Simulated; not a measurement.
Trial structure: Ga2H2, start arrangement: cis-bent.

```xyz
4

Ga    -0.6656     0.0000    -1.2200
Ga    -0.6656     0.0000     1.2200
H      0.6656     0.0000    -1.9850
H      0.6656     0.0000     1.9850
```
Charge 0, spin multiplicity 1.

The numbers are results of PBE/def2-TZVP, restricted, not measurements.

After 7 energy evaluations the energy has fallen by 20.9 kcal/mol and it ends as a unit of GaH + GaH held by a long Ga1···Ga2 bond of 3.18 Å. Against the start: No longer counted as bonds: Ga1–Ga2 (2.44 → 3.18 Å). The end point (C2v): saddle of order 2, 325i, 267i cm⁻¹. The lowest imaginary mode moves mainly H4, H3. The symmetry of the start probably held the run here.
Displaced along the imaginary mode, the structure relaxes by a further 16.4 kcal/mol and now the network of the start is kept, and the end is a trans-bent chain H–Ga–Ga–H, SMILES [GaH][GaH]. Newly counted as bonds: Ga1–Ga2 (3.18 → 2.58 Å). The end point (C2h): minimum.

Final geometry:
Bond lengths (Å): Ga1–Ga2 2.581, Ga1–H3 1.638, Ga2–H4 1.638; angles (°): Ga2–Ga1–H3 121.6, Ga1–Ga2–H4 121.6.

Another start of this set ends 14.1 kcal/mol lower at this level (three-dimensional, 5 bonds (2 Ga with 3 neighbours, 2 H with 2 neighbours); C2v). Bonds are judged by distance (1.2 times the sum of covalent radii, 1.32 for bridging hydrogen, 1.5 where pieces are held stiffly; atoms across a flat four-ring of two O, N, S or halogen bridges, and doubly bridged s-block atoms, are not joined).
